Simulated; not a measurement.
Values are calculated unless marked as measured or tabulated.
Species: Pa V. Configuration: [Rn] 7s1 (not the ground configuration). Level of theory: scalar-relativistic Kohn-Sham, PBEsol, spin-polarised, spherical densities, point nucleus; open shells are filled with parallel spins first (spin-orbit coupling, left out, can overturn this in heavy ions) (a radial shooting solver on a logarithmic mesh with Libxc functionals).

Unscreened Slater integrals over Kohn-Sham orbitals (hartree). They are taken over the spin-up orbitals. Empty in this configuration: 6d.

integral      value
F0(7s,7s)   0.29867
F0(7s,6p)   0.35323
G1(7s,6p)  0.041226
F0(7s,6s)   0.36353
G0(7s,6s)  0.020418
F0(7s,5d)   0.38442
G2(7s,5d)  0.019497
F0(7s,6d)   0.33025
G2(7s,6d)   0.10815
F0(6p,6p)   0.51877
F2(6p,6p)   0.28575
F0(6p,6s)   0.55915
G1(6p,6s)   0.35442
F0(6p,5d)   0.62653
F2(6p,5d)   0.21859
G1(6p,5d)  0.066607
G3(6p,5d)  0.063959
F0(6p,6d)   0.43646
F2(6p,6d)   0.21955
G1(6p,6d)   0.24301
G3(6p,6d)   0.15514
F0(6s,6s)   0.61651
F0(6s,5d)   0.72123
G2(6s,5d)   0.12882
F0(6s,6d)   0.45577
G2(6s,6d)   0.12848
F0(5d,5d)    1.0004
F2(5d,5d)   0.53139
F4(5d,5d)   0.36208
F0(5d,6d)   0.48894
F2(5d,6d)   0.12590
F4(5d,6d)  0.057409
G0(5d,6d)  0.024302
G2(5d,6d)  0.032171
G4(5d,6d)  0.027771
F0(6d,6d)   0.38933
F2(6d,6d)   0.21279
F4(6d,6d)   0.14527

The calculation behind this took 0.4 s of wall time on one thread (processor not recorded).
